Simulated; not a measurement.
Neutral berkelium, 97 electrons, occupied as [Xe] 4f14 5d10 5f9 6s1.5 6p6 7s2 6d0.5 (fractional occupations, a model configuration). Calculated with a radial shooting solver on a logarithmic mesh with Libxc functionals: Dirac Kohn-Sham, PBE, spin-unpolarised, spherical densities, finite nucleus; open shells are shared between the two j in proportion to 2j + 1; Fermi nuclear charge, rms radius 5.82 fm (estimated from 0.836 A^(1/3) + 0.57 fm).

Unscreened Slater integrals over Kohn-Sham orbitals (hartree). Large and small components are both included. Empty in this configuration: 7p1/2.

| integral | value |
|---|---|
| F0(6d5/2,6d5/2) | 0.25671 |
| F2(6d5/2,6d5/2) | 0.12407 |
| F4(6d5/2,6d5/2) | 0.078892 |
| F0(6d5/2,6d3/2) | 0.26978 |
| F2(6d5/2,6d3/2) | 0.13069 |
| G2(6d5/2,6d3/2) | 0.13022 |
| G4(6d5/2,6d3/2) | 0.083091 |
| F0(6d5/2,7s1/2) | 0.24176 |
| G2(6d5/2,7s1/2) | 0.10509 |
| F0(6d5/2,5f7/2) | 0.34127 |
| F2(6d5/2,5f7/2) | 0.091134 |
| F4(6d5/2,5f7/2) | 0.045541 |
| G1(6d5/2,5f7/2) | 0.053383 |
| G3(6d5/2,5f7/2) | 0.037586 |
| G5(6d5/2,5f7/2) | 0.027635 |
| F0(6d5/2,7p1/2) | 0.19693 |
| G3(6d5/2,7p1/2) | 0.055667 |
| F0(6d3/2,6d3/2) | 0.28479 |
| F2(6d3/2,6d3/2) | 0.13957 |
| F0(6d3/2,7s1/2) | 0.25161 |
| G2(6d3/2,7s1/2) | 0.10216 |
| F0(6d3/2,5f7/2) | 0.37198 |
| F2(6d3/2,5f7/2) | 0.10851 |
| G3(6d3/2,5f7/2) | 0.047703 |
| G5(6d3/2,5f7/2) | 0.034990 |
| F0(6d3/2,7p1/2) | 0.20215 |
| G1(6d3/2,7p1/2) | 0.078384 |
| F0(7s1/2,7s1/2) | 0.23351 |
| F0(7s1/2,5f7/2) | 0.29739 |
| G3(7s1/2,5f7/2) | 0.017110 |
| F0(7s1/2,7p1/2) | 0.19432 |
| G1(7s1/2,7p1/2) | 0.11789 |
| F0(5f7/2,5f7/2) | 0.73857 |
| F2(5f7/2,5f7/2) | 0.35906 |
| F4(5f7/2,5f7/2) | 0.23217 |
| F6(5f7/2,5f7/2) | 0.16969 |
| F0(5f7/2,7p1/2) | 0.22335 |
| G4(5f7/2,7p1/2) | 0.0071726 |
| F0(7p1/2,7p1/2) | 0.17098 |

Cost: the calculation behind this took 0.23 s of wall time on one thread (processor not recorded).
